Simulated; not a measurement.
Lu59+, configuration [He] 2s2 2p5 3s2 3p1 (not the ground configuration).

All-electron calculation, Dirac Kohn-Sham, BLYP, spin-unpolarised, spherical densities, point nucleus; open shells are shared between the two j in proportion to 2j + 1. Program: a radial shooting solver on a logarithmic mesh with Libxc functionals.

Energy parts (eV):
| part | energy |
|---|---|
| total | -279586.86 |
| kinetic | 320951.31 |
| electron-nucleus | -619736.73 |
| Hartree | 22803.44 |
| exchange-correlation | -3604.88 |

Orbitals (lengths in bohr, moments of r in powers of bohr):
| orbital | occ. | eigenvalue (eV) | <1/r> | <r> |
|---|---|---|---|---|
| 1s1/2 | 2 | -68298.21 | 82.31 | 0.01930 |
| 2s1/2 | 2 | -15490.08 | 20.31 | 0.07972 |
| 2p1/2 | 1.66667 | -15096.65 | 20.21 | 0.06597 |
| 2p3/2 | 3.33333 | -13928.19 | 17.29 | 0.07322 |
| 3s1/2 | 2 | -6336.743 | 8.268 | 0.1916 |
| 3p1/2 | 0.333333 | -6195.020 | 8.199 | 0.1796 |
| 3p3/2 | 0.666667 | -5879.577 | 7.398 | 0.1903 |

The highest occupied level is 3p3/2 at -5879.6 eV. Summed over all electrons, <r^2> = 0.1711 bohr^2, which gives a Langevin (diamagnetic) susceptibility term of -0.136 x 10^-6 cm^3/mol. The density falls to 0.001 e/bohr^3 at r = 0.56 bohr.

Time and hardware: the run behind this took 0.06 s of wall time on one thread (processor not recorded).
